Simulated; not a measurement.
All-electron atom: Zr I in [Kr] 4d3 5s1 (not the ground configuration).

All-electron calculation, Dirac Kohn-Sham, PBE, spin-unpolarised, spherical densities, finite nucleus; open shells are shared between the two j in proportion to 2j + 1; Fermi nuclear charge, rms radius 4.2694 fm. Program: a radial shooting solver on a logarithmic mesh with Libxc functionals.

Energy parts (eV):
part                       energy
total                  -97930.247
kinetic                101199.895
electron-nucleus      -236413.579
Hartree                 40390.230
exchange-correlation    -3106.792

Orbitals (lengths in bohr, moments of r in powers of bohr; r(90%) holds 90 % of the orbital's charge):
| orbital | occ. | eigenvalue (eV) | <r> | r(90%) | small-component weight |
|---|---|---|---|---|---|
| 1s1/2 | 2 | -17814.71 | 0.03707 | 0.0664 | 2.12e-02 |
| 2s1/2 | 2 | -2465.997 | 0.1623 | 0.251 | 4.31e-03 |
| 2p1/2 | 2 | -2257.185 | 0.1387 | 0.227 | 4.31e-03 |
| 2p3/2 | 4 | -2171.324 | 0.1430 | 0.233 | 4.18e-03 |
| 3s1/2 | 2 | -402.3197 | 0.4583 | 0.679 | 1.12e-03 |
| 3p1/2 | 2 | -324.5763 | 0.4549 | 0.690 | 1.07e-03 |
| 3p3/2 | 4 | -310.9086 | 0.4654 | 0.705 | 1.03e-03 |
| 3d3/2 | 4 | -173.8589 | 0.4505 | 0.725 | 9.16e-04 |
| 3d5/2 | 6 | -171.3624 | 0.4540 | 0.730 | 9.06e-04 |
| 4s1/2 | 2 | -52.3962 | 1.217 | 1.78 | 2.33e-04 |
| 4p1/2 | 2 | -31.6911 | 1.357 | 2.02 | 1.90e-04 |
| 4p3/2 | 4 | -29.9438 | 1.389 | 2.07 | 1.82e-04 |
| 5s1/2 | 1 | -3.8422 | 3.899 | 5.85 | 2.44e-05 |
| 4d3/2 | 1.2 | -2.4018 | 2.495 | 4.26 | 6.87e-05 |
| 4d5/2 | 1.8 | -2.2905 | 2.536 | 4.34 | 6.69e-05 |

The highest occupied level is 4d5/2 at -2.291 eV. The electron density at the nucleus is 7.474e+04 e/bohr^3. Summed over all electrons, <r^2> = 63.23 bohr^2, which gives a Langevin (diamagnetic) susceptibility term of -50.1 x 10^-6 cm^3/mol. The density falls to 0.001 e/bohr^3 at r = 4.95 bohr.

The run behind this needed 0.13 s of wall time on one thread (processor not recorded).
